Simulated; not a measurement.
Consider the redistribution: `SC[O][SnH3]` + `C=CC[SiH3]` → `C=C[CH2][SnH3]` + `[SiH3]OCS`.

Computed with an electronic-structure code on PBE0-D4/def2-TZVP structures; ΔE is electronic, products minus reactants. CCSD(T)/CBS is the MP2 limit (def2-TZVPP, def2-QZVPP) plus CCSD(T) − MP2 in def2-TZVPP, frozen cores. Functionals use def2-TZVPP. Elements past krypton have def2 core potentials. For Sn outer-core shells are correlated without core-valence functions, which leaves a few kJ/mol of doubt a bond. One conformer a species, not always the lowest.

CCSD(T)/CBS gives -39.0 kJ/mol.

(1) Another level gave -42.3 kJ/mol. Which?
A. PBE-D4/def2-TZVPP
B. B2PLYP/def2-TZVPP
C. r2SCAN-D4/def2-TZVPP
D. HF/def2-TZVPP

Largest T1 diagnostic among the species: 0.014.

Answers

(1) B. B2PLYP -42.3, r2SCAN-D4 -33.4, PBE-D4 -28.9, HF/def2-TZVPP -51.7 kJ/mol.

In def2-TZVPP, CCSD(T) changes the Hartree–Fock value by +8.9 kJ/mol (the triples alone add +3.1 kJ/mol) and MP2 changes it by +6.2 kJ/mol. From PBE to PBE0 (25 % exact exchange), in def2-TZVPP and without D4, ΔE moves by −5.6 kJ/mol. The D4 term adds +3.8 kJ/mol with B3LYP and +1.8 kJ/mol with PBE0; it sums over pairs of atoms, weighted by their polarisabilities, and B3LYP, whose exchange is more repulsive, gets the larger term.

B3LYP here is the variant with VWN-RPA as its local correlation; programs differ in this.

CCSD(T)/CBS has its own doubt, a few kJ/mol and more with outer-core shells, so smaller differences from it don't rank the levels.

Wall-clock times of runs on species here (10 to 12 atoms): PBE-D4/def2-TZVPP single point (4 runs), 1.8 to 3.4 s each; r2SCAN-D4/def2-TZVPP single point (4 runs), 2.8 to 7 s each; PBE0-D4/def2-TZVP relaxation (4 runs), 13 to 39 s each; PBE0-D4/def2-TZVP vibrational analysis (3 runs), 97 s to 13 min each. They ran on 2 to 4 threads of various Arm Neoverse and Intel Xeon processors (where recorded). Some hosts were shared, so the times are rough. The program was a development build.
